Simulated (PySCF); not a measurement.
# Does the structure fit the spectrum?

A compound C6H6Cl2Si gives the data below (simulated from a calculation) and was assigned the structure `C=C1C=C([SiH](Cl)Cl)C1=C`.

13C{1H} NMR (computed): δ 169.8 (CH), 133.0 (C), 99.5 (C), 94.4 (C), 73.0 (CH), 20.1 (CH2).

1H NMR (500 MHz, computed): δ 7.37 (t, 1H), 6.49 (s, 1H), 5.14 (m, 2H), 2.03 (m, 2H).

PySCF 2.14.0 with density-fitted response routines calculation with shieldings: GIAO PBE0/pcSseg-1 and geometry: GFN2-xTB; rapidly exchanging positions averaged, non-relativistic, single conformer, gas phase.

Referencing at the same level of theory: 1H (31.72 ppm), 13C (186.93 ppm) vs TMS.

(1) Compare with the shifts computed for the proposed structure, pairing carbons in order of shift.

(2) Which isomer fits?

Results:

(1) Atom-mapped SMILES (the numbers label the heavy atoms): `[CH2:1]=[C:2]1[CH:3]=[C:4]([SiH:5]([Cl:6])[Cl:7])[C:8]1=[CH2:9]`. Each H is labelled by its parent atom.

```tsv
atom	computed for proposal	given list	difference
C3	167.8	169.8	-2.0
C4	162.9	133.0	+29.9
C8	155.3	99.5	+55.8
C2	154.8	94.4	+60.4
C1	105.7	73.0	+32.7
C9	102.8	20.1	+82.7
```

The rms difference is 50.9 ppm and the largest +82.7 ppm at C9 (terminal =CH2 carbon). The carbon types in order of shift don't match either: CH, C, C, C, CH2, CH2 for the proposal against CH, C, C, C, CH, CH2 in the data. The proposal doesn't fit.

(2) `ClC(Cl)C#CC1=CC[SiH2]1`.

1. Carbon types of the structure: 3 × C, 2 × CH, 1 × CH2, leaving 2 H on heteroatoms.
2. δC 169.8: alkene CH.
3. δC 133.0: fully substituted alkene carbon; an sp2 carbon of a C=C bond.
4. δC 99.5, 94.4: alkyne carbon; the triple bond shields along its axis, which puts it between sp3 and sp2 carbons.
5. δC 73.0: propargylic sp3 CH bonded to 2 Cl; 2 electronegative neighbours deshield it.

The shifts were computed for this structure.

Carbons that carry Cl, above all several Cl atoms, come out too deshielded, partly because spin–orbit coupling is missing. Shifts are as computed. Against solution values, carbons near 30 ppm lie about +3 ppm off and those near 130 ppm about +5 ppm; carbons on Cl a further +6 ppm. Of 1309 compounds with measured shifts, 239 miss one by over three times the rms of a fit or turn the order of signals round; such compounds aren't used in these exercises. Multiplicities follow the n + 1 count of equivalent neighbours, as no J values were calculated; m marks all less simple cases, F and P coupling included.

Time and hardware: of two timed runs behind this (PBE0/pcSseg-1 NMR shielding; inputs of 15 atoms), the shorter took 33 s of wall time and the longer 35 s, on one thread of Arm Neoverse V2 or Intel Xeon 6975P-C. The hosts were shared with other jobs.
